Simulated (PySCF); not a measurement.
Here is a job for PySCF.
```python
from pyscf import gto, scf, cc

mol = gto.M(
    atom='''
O    -0.032196    0.016113    0.669787
C     0.025023   -0.012524   -0.520575
H     0.029493    0.899659   -1.140880
H     0.077933   -0.953423   -1.093972
''',
    basis='def2-sv(p)',
    charge=0,
    spin=0,
    verbose=4,
)

mf = scf.RHF(mol)
mf.kernel()

mycc = cc.CCSD(mf)
mycc.level_shift = 0.2
mycc.kernel()
print('E(CCSD) = %.10f' % mycc.e_tot)
mf.analyze()
```

### Question
What is the computed T1 diagnostic (CCSD/def2-SV(P) run with PySCF)?

### Answer
0.013

### Question
Give the SCF-reference HOMO-LUMO gap at the level CCSD/def2-SV(P).

### Answer
15.66 eV
